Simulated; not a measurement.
fac-CrBr3(py)3 (C₁₅H₁₅Br₃CrN₃). Total charge 0; doublet. Geometry PBE-D4/def2-SVP; atoms count from 1.

```xyz
37

Cr    0.337   -1.225   -1.337
Br    2.310   -1.236   -2.739
N    -1.327   -1.013   -0.037
C    -1.395   -0.018    0.877
C    -2.486    0.150    1.736
C    -3.560   -0.747    1.645
C    -3.492   -1.778    0.697
C    -2.364   -1.882   -0.125
H    -0.534    0.665    0.915
H    -2.485    0.977    2.460
H    -4.437   -0.644    2.303
H    -4.306   -2.508    0.585
H    -2.258   -2.670   -0.885
Br    0.390   -3.603   -0.847
N     0.135    0.895   -1.659
C     1.195    1.730   -1.747
C     1.067    3.106   -1.964
C    -0.213    3.657   -2.111
C    -1.315    2.792   -2.045
C    -1.101    1.429   -1.823
H     2.184    1.254   -1.698
H     1.971    3.727   -2.033
H    -0.349    4.734   -2.291
H    -2.343    3.160   -2.178
H    -1.936    0.714   -1.817
Br   -1.200   -1.524   -3.202
N     1.584   -0.994    0.431
C     1.183   -1.563    1.593
C     1.933   -1.493    2.771
C     3.163   -0.821    2.758
C     3.597   -0.261    1.550
C     2.784   -0.376    0.416
H     0.243   -2.130    1.554
H     1.553   -1.980    3.681
H     3.780   -0.754    3.667
H     4.567    0.251    1.469
H     3.125   -0.023   -0.569
```

Single mean-field runs in def2-TZVP are fitted with def2-universal-jkfit. The charge 0 doublet is spin-contaminated (final ⟨S²⟩ up to 1.76, 0.75 for a pure state). The name describes the quartet; other states may take another shape. At PBE0-D4/def2-TZVP a quartet of charge 0 lies 1.11 eV below the doublet, each at its own geometry.

(1) Estimate the Mulliken populations of the heavy atoms from the PBE0/def2-TZVP orbitals of the program.

(2) Where does the spin sit?

(3) And the Mayer bond orders between heavy atoms (over 0.3)?

## Answers

(1) 
```tsv
atom	charge (e)	spin (α − β)	d electrons
Cr1	-0.01	1.12	4.69
Br2	-0.30	-0.04	–
N3	-0.13	-0.02	–
C4	-0.05	0.00	–
C5	-0.10	0.00	–
C6	-0.12	0.01	–
C7	-0.10	0.00	–
C8	0.01	0.00	–
Br14	-0.32	-0.05	–
N15	-0.03	-0.02	–
C16	0.01	0.00	–
C17	-0.14	0.00	–
C18	-0.10	0.00	–
C19	-0.13	0.00	–
C20	0.00	0.00	–
Br26	-0.32	0.03	–
N27	-0.05	-0.04	–
C28	0.01	0.01	–
C29	-0.13	-0.01	–
C30	-0.10	0.01	–
C31	-0.15	-0.01	–
C32	-0.01	0.01	–
```
Mulliken values depend strongly on the basis.

(2) Summed by element: Cr 1.12, Br -0.06, N -0.09, C 0.03, H 0.00, of 1 unpaired in all. Largest on single atoms: Cr1 1.12, Br14 -0.05, Br2 -0.04.

(3) Cr1–Br2 1.05 (2.42 Å); Cr1–N3 0.46 (2.12 Å); Cr1–Br14 1.06 (2.43 Å); Cr1–N15 0.45 (2.15 Å); Cr1–Br26 1.05 (2.43 Å); Cr1–N27 0.44 (2.18 Å); N3–C4 1.31 (1.35 Å); N3–C8 1.35 (1.36 Å); C4–C5 1.44 (1.40 Å); C5–C6 1.42 (1.40 Å); C6–C7 1.43 (1.40 Å); C7–C8 1.41 (1.40 Å); N15–C16 1.37 (1.35 Å); N15–C20 1.32 (1.36 Å); C16–C17 1.46 (1.40 Å); C17–C18 1.45 (1.40 Å); C18–C19 1.43 (1.40 Å); C19–C20 1.45 (1.40 Å); N27–C28 1.32 (1.36 Å); N27–C32 1.37 (1.35 Å); C28–C29 1.45 (1.40 Å); C29–C30 1.43 (1.40 Å); C30–C31 1.45 (1.40 Å); C31–C32 1.46 (1.40 Å).
